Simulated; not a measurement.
`F[SiH2]C=S` + `N[SiH2]S` → `N[SiH2]S[SiH2]F` + `C=S`  (ligand exchange at the Si–C bond)

Program: an electronic-structure code. Geometries: PBE0-D4/def2-TZVP. ΔE: electronic, gas phase. CCSD(T)/CBS adds triple-zeta CCSD(T) − MP2 to the extrapolated MP2 energy (def2 sets, frozen cores). This one scheme is used for every species. DFT in def2-TZVPP. B3LYP here is the variant with VWN-RPA as its local correlation; programs differ in this. Each species was taken in one conformer, which may not be the lowest.

`F[SiH2]C=S`:

Z-matrix (Å, degrees):
```
Si
C 1 1.872
F 1 1.601 2 110.5
H 1 1.479 2 108.9 3 118.9
H 1 1.479 2 108.9 3 -118.9
S 2 1.611 1 115.8 3 -179.8
H 2 1.093 1 123.7 3 0.2
```

`N[SiH2]S`:

```xyz
8

N     0.500    0.118    1.335
Si   -0.125   -0.416   -0.160
S    -0.006    1.121   -1.659
H     1.439   -0.120    1.608
H     0.181    0.963    1.777
H    -1.561   -0.783   -0.071
H     0.686   -1.603   -0.529
H    -1.115    0.720   -2.301
```

`N[SiH2]S[SiH2]F`:

```xyz
11

N    -1.172    0.433   -1.654
Si    0.329   -0.275   -1.260
S     0.374   -1.594    0.458
Si    0.422   -0.111    1.954
F     1.911    0.395    2.236
H    -1.942   -0.138   -1.966
H    -1.501    1.232   -1.136
H     0.745   -1.161   -2.370
H     1.282    0.830   -1.009
H    -0.354    1.083    1.537
H    -0.095   -0.696    3.209
```

`C=S`:

Z-matrix (Å, degrees):
```
C
S 1 1.599
H 1 1.090 2 122.2
H 1 1.090 2 122.2 3 -180.0
```

| level | ΔE (kJ/mol) | difference from CCSD(T)/CBS |
| --- | --- | --- |
| PBE-D4 | -74.7 | -0.9 |
| r2SCAN-D4 | -76.0 | -2.2 |
| PBE0-D4 | -76.6 | -2.8 |
| B3LYP-D4 | -72.9 | 0.9 |
| ωB97X-V | -74.0 | -0.2 |
| ωB97M-V | -74.4 | -0.6 |
| r2SCAN | -75.0 | -1.2 |
| PBE0 | -73.6 | 0.2 |
| HF/def2-TZVPP | -70.8 | 3.0 |
| SCS-MP2/def2-TZVPP | -72.3 | 1.5 |
| CCSD/def2-TZVPP | -71.1 | 2.7 |
| CCSD(T)/def2-TZVPP | -72.2 | 1.6 |
| HF/def2-QZVPP | -70.7 | 3.1 |
| SCS-MP2/def2-QZVPP | -73.2 | 0.6 |
| HF/CBS(def2) | -70.7 | 3.1 |
| MP2/CBS(def2) | -77.2 | -3.4 |
| CCSD(T)/CBS | -73.8 | 0 |

Largest T1 diagnostic among the species: 0.016.

The D4 term adds −5.1 kJ/mol with B3LYP and −3.0 kJ/mol with PBE0; it sums over pairs of atoms, weighted by their polarisabilities, and B3LYP, whose exchange is more repulsive, gets the larger term.

CCSD(T)/CBS has its own doubt, a few kJ/mol and more with outer-core shells, so smaller differences from it don't rank the levels.

Wall times of runs on species here (4 to 11 atoms): PBE-D4/def2-TZVPP single point (4 runs), 0.7 to 4.2 s each on 2 to 4 threads; B3LYP-D4/def2-TZVPP single point (4 runs), 0.85 to 8 s each on 2 to 4 threads; wB97X-V/def2-TZVPP single point (4 runs), 1.9 to 12 s each on 2 to 4 threads; MP2/def2-QZVPP single point (3 runs), 14 to 37 s each on 2 to 4 threads; CCSD(T)/def2-TZVPP single point (4 runs), 1.8 s to 3.8 min each on 2 to 4 threads; PBE0-D4/def2-TZVP vibrational analysis (3 runs), 12 to 83 s each on 2 threads. The processor was Arm Neoverse V1. The hosts were shared, so the times are rough. The program was a development build.
